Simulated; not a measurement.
Species: Lu4+. Configuration: [Xe] 4f13 (the NIST ground configuration). Calculated with a radial shooting solver on a logarithmic mesh with Libxc functionals: scalar-relativistic Kohn-Sham, PBEsol, spin-polarised, spherical densities, point nucleus; open shells are filled with parallel spins first (spin-orbit coupling, left out, can overturn this in heavy ions).

X-ray form factor f0, the Fourier transform of the density (f0(0) = 67):

sin(theta)/lambda (1/angstrom),f0 (electrons)
0.05,66.469
0.1,64.941
0.15,62.593
0.2,59.670
0.25,56.428
0.3,53.091
0.4,46.738
0.5,41.240
0.6,36.617
0.8,29.334
1,23.997
1.25,19.515
1.5,16.731
2,13.217

Time and hardware: the calculation behind this needed 0.4 s (wall time) on one thread of Arm Neoverse N1. The host was shared with other jobs, which can slow a run.
